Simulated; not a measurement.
Problem. The mean radii <r> (bohr) of the occupied orbitals of an atom or ion are listed with their occupations. All-electron calculation, Dirac Kohn-Sham, Slater X-alpha with alpha = 0.823, spin-unpolarised, spherical densities, point nucleus. Program: a radial shooting solver on a logarithmic mesh with Libxc functionals.

orbital  occ.      <r>
1s1/2       2  0.01119
2s1/2       2  0.04605
2p1/2       2  0.03654
2p3/2       4  0.04858
3s1/2       2   0.1209
3p1/2       2   0.1127
3p3/2       4   0.1342
3d3/2       4   0.1148
3d5/2       6   0.1209
4s1/2       2   0.2602
4p1/2       2   0.2567
4p3/2       4   0.2970
4d3/2       4   0.2894
4d5/2       6   0.3006
4f5/2       6   0.2813
4f7/2       8   0.2866
5s1/2       2   0.5229
5p1/2       2   0.5364
5p3/2       4   0.6199
5d3/2       4   0.6695
5d5/2       6   0.6970
6s1/2       2    1.133
6p1/2       2    1.247
6p3/2       4    1.515
5f5/2       6   0.9127
5f7/2       8   0.9409
7s1/2       2    2.966
6d3/2       1    2.275

Name the element and its charge. Open shells, if any, fill j = l - 1/2 first.

Solution. Z = 104, rutherfordium, charge +1: Rf+ in [Rn] 5f14 6d1 7s2. The 1s radius gives Z: for a bare nucleus <r> = (2 gamma + 1)/(2Z) with gamma = sqrt(1 - (Z/c)^2), 0.01107 bohr for Z = 104, and screening makes it slightly larger (0.01119 here). The occupations add up to 103, and the charge is Z minus that.

Cost: the run behind this took 0.18 s (wall time) on one thread (processor not recorded).
